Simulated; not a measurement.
The numbers below are computed, except where a source is named.
Ionisation ladder of uranium, from U to U21+. Each ion is in the ground configuration listed by NIST, and IE = E(next ion) - E(this ion). Code: a radial shooting solver on a logarithmic mesh with Libxc functionals. Model: scalar-relativistic Kohn-Sham, r2SCAN, spin-polarised, spherical densities, finite nucleus; open shells are filled with parallel spins first (spin-orbit coupling, left out, can overturn this in heavy ions); meta-GGA in the generalised Kohn-Sham scheme; Fermi nuclear charge, rms radius 5.8571 fm.

species       configuration  E (hartree)  IE, Delta-SCF (eV)  IE, NIST (eV)       kind  error (eV)
U          [Rn] 5f3 6d1 7s2  -27964.7549               5.729          6.194       exp.      -0.465
U+             [Rn] 5f3 7s2  -27964.5444              10.641           11.6       exp.      -0.959
U2+                [Rn] 5f4  -27964.1534              19.938           19.8       exp.      +0.138
U3+                [Rn] 5f3  -27963.4206              33.048             37       exp.      -3.652
U4+                [Rn] 5f2  -27962.2062              47.488             46     theory      +1.488
U5+                [Rn] 5f1  -27960.4610              63.013             62  semi-emp.      +1.013
U6+                    [Rn]  -27958.1453              92.872             89     theory      +3.872
U7+                [Hg] 6p5  -27954.7324              105.58            101     theory        +4.6
U8+                [Hg] 6p4  -27950.8524              118.07            116     theory        +2.1
U9+                [Hg] 6p3  -27946.5132              136.66            129     theory        +7.8
U10+               [Hg] 6p2  -27941.4911              150.41            158     theory        -7.6
U11+               [Hg] 6p1  -27935.9635              163.85            173     theory        -9.1
U12+                   [Hg]  -27929.9421              212.51            210     theory        +2.5
U13+     [Xe] 4f14 5d10 6s1  -27922.1325              230.60            227     theory        +3.6
U14+         [Xe] 4f14 5d10  -27913.6582              328.47            323     theory        +5.5
U15+          [Xe] 4f14 5d9  -27901.5873              353.88            348     theory        +5.9
U16+          [Xe] 4f14 5d8  -27888.5826              379.63            375     theory        +4.6
U17+          [Xe] 4f14 5d7  -27874.6313              405.66            402     theory        +3.7
U18+          [Xe] 4f14 5d6  -27859.7236              431.73            431     theory        +0.7
U19+          [Xe] 4f14 5d5  -27843.8578              468.36            458     theory       +10.4
U20+          [Xe] 4f14 5d4  -27826.6459              496.04            497     theory        -1.0
U21+          [Xe] 4f14 5d3  -27808.4168              524.02            525     theory        -1.0

Reference values: NIST Atomic Spectra Database (exp. = measured, semi-emp. = semi-empirical, theory = theoretical value adopted there). Errors are taken from the NIST values before rounding. The ionisation energy per charge of the ion left behind rises most, in proportion, at U14+ ([Xe] 4f14 5d10), from 16.471 to 21.898 eV. Against the entries that are not theoretical the mean signed error is -4.7 % and the largest -10.0 %. Open shells are spherical and high-spin; term and fine-structure splittings are not resolved. Spin-orbit splitting is averaged out at the scalar-relativistic level.

Run times: 23 timed runs behind this took 0.22 to 0.31 s of wall time each (median 0.25 s), on one thread (processor not recorded).
